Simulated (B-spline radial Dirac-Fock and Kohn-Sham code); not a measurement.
**Magnetic form factor of the 3d shell of Md⁷⁶⁺**

System: the Md⁷⁶⁺ ion, configuration [Ar] 3d7.

Calculated with a radial B-spline solver, using configuration-average Dirac-Fock orbitals. ⟨j_K⟩ is the integral of the 3d radial density with the spherical Bessel function j_K(4πsr), s = sin θ/λ.

```csv
s (Å⁻¹),⟨j0⟩,⟨j2⟩,⟨j4⟩
0,1.0000,0.0000,0.0000
0.08,0.9993,0.0003,0.0000
0.1,0.9988,0.0005,0.0000
0.13,0.9980,0.0008,0.0000
0.15,0.9974,0.0010,0.0000
0.19,0.9958,0.0017,0.0000
0.23,0.9938,0.0025,0.0000
0.29,0.9902,0.0039,0.0000
0.35,0.9858,0.0057,0.0000
0.43,0.9786,0.0085,0.0000
0.53,0.9677,0.0128,0.0001
0.65,0.9519,0.0190,0.0002
0.8,0.9280,0.0283,0.0003
0.98,0.8939,0.0414,0.0007
1.21,0.8429,0.0605,0.0017
1.48,0.7744,0.0853,0.0035
```

Radial moments of the shell: ⟨r²⟩ = 0.01584, ⟨r⁴⟩ = 0.0004220, ⟨r⁶⟩ = 1.697e-05 in powers of bohr.
